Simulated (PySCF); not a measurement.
B(H)3(NH3) (BH6N), SMILES B.N (of its parts, which are bonded in the computed structure), neutral, multiplicity 1. The structure is a stationary point at r2SCAN-D4/def2-TZVP.

Level of theory: r2SCAN-D4/def2-TZVP (PySCF 2.14.0).

Harmonic wavenumbers (cm⁻¹): 278, 651, 651, 670, 1070, 1070, 1182, 1182, 1187, 1318, 1666, 1666, 2431, 2492, 2493, 3447, 3555, 3555. Rotational constants (GHz): 73.72, 17.87, 17.87; symmetry number 3.

Work out the zero-point energy and the ideal-gas rigid-rotor harmonic-oscillator thermochemistry at 298.15 K and 1 atm.

ZPE = ½ Σ hcν = ½ × 30563 cm⁻¹ = 182.81 kJ/mol. H − E(el) = 195.26 kJ/mol. Entropy in J/(mol K): translation 151.52, rotation 75.18, vibration 12.31, total 239.01. G − E(el) = 124.01 kJ/mol. Cp = 58.12 J/(mol K).
